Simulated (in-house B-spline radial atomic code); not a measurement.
## RPA and G0W0 on LDA exchange-only: At²⁺

Configuration [Xe] 4f14 5d10 6s2 6p3, highest spin, mean-field start LDA exchange-only. Computed with an all-electron radial atomic-structure program (B-spline basis): all electrons, scalar-relativistic (spin-free one-electron X2C), finite nucleus, each spin shell either full or empty, empty states to l = 9 with an (l + 1/2)⁻⁴ tail; G0W0 by contour deformation at full frequency.

Without the two-electron picture change, the correlation of inner shells comes somewhat too large for so heavy an element.

Spin-orbit coupling, left out, splits p levels strongly here.

Command:
```bash
python run_gw.py task.json out
```
Settings (radii: box in bohr, nucleus in fm):
```
Z                        85
electrons                83
configuration            [Xe] 4f14 5d10 6s2 6p3
hamiltonian              x2c
method                   lda,
lmax                     9
rms_radius               5.53912
spin_polarised           True
box_radius               17.55
intervals                68
```

Time taken, with all properties: 15 s on 1 thread of Arm Neoverse N1 (shared host).

Energies (hartree):

```
                                     term         value
                         mean-field total  -22850.52496
Hartree-Fock functional on these orbitals  -22866.37759
                      direct second order       -8.5161
                    second-order exchange        2.1031
                         SOSEX correction        1.9818
```

(1) What is the RPA correlation energy, and what remains with SOSEX?

Quasi-particle levels (eV):

| level | occupied | mean field | Σx - vxc | Σc | QP weight | G0W0 |
| --- | --- | --- | --- | --- | --- | --- |
| 6p up | yes | -23.222 | -5.45 | ? | ? | ? |
| 6s down | yes | -34.51 | -4.46 | -2.01 | 0.905 | -40.99 |
| 6p down | no | -20.289 | 4.40 | -2.45 | 0.933 | -18.346 |

G0W0 = mean field + (Σx - vxc) + Σc, with Σc (partial-wave tail included) taken at the quasi-particle energy. Only the outer levels were computed. Levels of low weight are left out.

(2) Where does G0W0 put 6p up?

## Answers

(1) RPA gives -7.4824 hartree (-2.45 eV per electron); RPA + SOSEX gives -5.5006, and the second-order doubles -6.413 hartree (no singles). SOSEX takes back 26 % of the RPA value.

(2) At -29.073 eV, with Σc = -0.40 eV and a quasi-particle weight of 0.921. The tabulated removal energy is 26.58 ± 0.05 eV (NIST, semi-empirical); the calculation leaves out spin-orbit coupling, Breit and QED terms, and what these don't explain is the method's own error.
